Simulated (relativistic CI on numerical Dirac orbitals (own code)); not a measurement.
# Mt36+: q coefficients and field-shift factors

Calculated at this level of theory: Dirac-Coulomb-Breit CI, orbitals from a KLI potential per configuration, derivatives by finite differences, unscaled Slater integrals, QED left out (own radial code, finite nucleus).

Configuration list (outside the closed core [Kr] 4d10 4f14): 5s2 5p6 5d5, 5s2 5p6 5d4 5f, 5s2 5p4 5d7, 5s2 5p6 5d4 6s, 5s 5p6 5d6, 5s2 5p6 5d3 6s2, 5p6 5d7, 5p6 5d5 6s2. Levels of other configurations are missing.

With x = (α/α₀)² − 1 an excitation energy changes as ω = ω₀ + qx; K = 2q/ω₀ is the relative enhancement. Terms are leading LS components, so labels can repeat. The field-shift factor is F = δν/δ⟨r²⟩ for the transition from the lowest level.

Lowest level 5s2 5p6 5d5 2D_5/2.

```tsv
Level	ω₀ (cm⁻¹)	q (cm⁻¹)	K	F (GHz/fm²)
5s2 5p6 5d5 6S_5/2	231301	270500	2.34	84.3
5s2 5p6 5d5 4G_7/2	262970	267900	2.04	84.5
5s2 5p6 5d5 4D_3/2	264926	269300	2.03	82.2
5s2 5p6 5d5 2H_11/2	271730	266400	1.96	87.6
5s2 5p6 5d5 2G_9/2	283328	269200	1.9	86.4
5s2 5p6 5d5 2D_5/2	290980	271200	1.86	87.8
5s2 5p6 5d5 4P_1/2	300241	277900	1.85	86.5
5s2 5p6 5d5 2F_7/2	302302	269500	1.78	83.8
5s2 5p6 5d5 2D_3/2	345697	277900	1.61	92.8
5s2 5p6 5d5 6S_5/2	488921	537400	2.2	164
5s2 5p6 5d5 4D_7/2	514600	539300	2.1	166
5s2 5p6 5d5 4G_11/2	520905	537100	2.06	170
5s2 5p6 5d5 4G_9/2	523535	538000	2.06	168
5s2 5p6 5d5 4D_1/2	530244	540400	2.04	168
5s2 5p6 5d5 4P_3/2	534265	540700	2.02	168
5s2 5p6 5d5 2I_13/2	538463	536100	1.99	173
5s2 5p6 5d5 2F_5/2	538913	538900	2	169
5s2 5p6 5d5 2H_9/2	555687	539500	1.94	170
5s2 5p6 5d5 2G_7/2	561764	538200	1.92	171
5s2 5p6 5d5 4F_5/2	562306	539400	1.92	171
5s2 5p6 5d5 2D_3/2	564426	537600	1.9	164
5s2 5p6 5d5 4P_1/2	578578	540100	1.87	168
5s2 5p6 5d5 2G_7/2	582649	539300	1.85	173
```

At this charge energies of transitions that change n are usually good to better than 1 %, and those within a shell (Δn = 0) to a few per cent. Terms inside the open d or f shell come out 10 to 20 % too wide with unscaled integrals.
